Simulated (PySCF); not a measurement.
**Orbital picture of HAt**

PBEsol at R = 1.708 Å; PySCF, scalar-relativistic core potentials, basis sets H def2-SVPD, At def2-SVPD with ECP60. State: ¹Σ⁺ (singlet), closed shell. Only the outer orbitals are listed, counted within each symmetry, core potentials removing the inner ones.

| orbital | occ. | ε (eV) | on H (%) | main shells (%) |
| --- | --- | --- | --- | --- |
| 4σ | 2 | -19.56 | 4 | 96 At s |
| 5σ | 2 | -9.98 | 41 | 55 At p, 41 H s |
| 3π | 2 | -6.44 | 2 | 98 At p |
| 3π | 2 | -6.44 | 2 | 98 At p |
| 6σ | 0 | -2.03 | 39 | 32 H s, 28 At p, 17 At s |
| 7σ | 0 | 0.29 | -5 | 88 At s, 10 At d |
| 8σ | 0 | 0.68 | 0 | 99 At p |

Which are the highest filled and the lowest empty level, where do they sit, and how wide is the gap?

Highest filled 3π at -6.44 eV (in %: 98 At p); lowest empty 6σ at -2.03 eV (in %: 32 H s, 28 At p, 17 At s); the gap at PBEsol is 4.41 eV.

The bond order (Mayer) is 1.10 and the ⟨S²⟩ is 0.000. The charge on H (Mulliken, basis-dependent) is 0.04, the charge on H (Löwdin, basis-dependent) is -0.35 and the dipole moment (positive dipole means H(−)At(+)) is -0.11 D.

Shares are Mulliken populations and can fall outside 0 to 100 %.

These are scalar-relativistic numbers at best; spin–orbit coupling would shift them, the dissociation energy most.
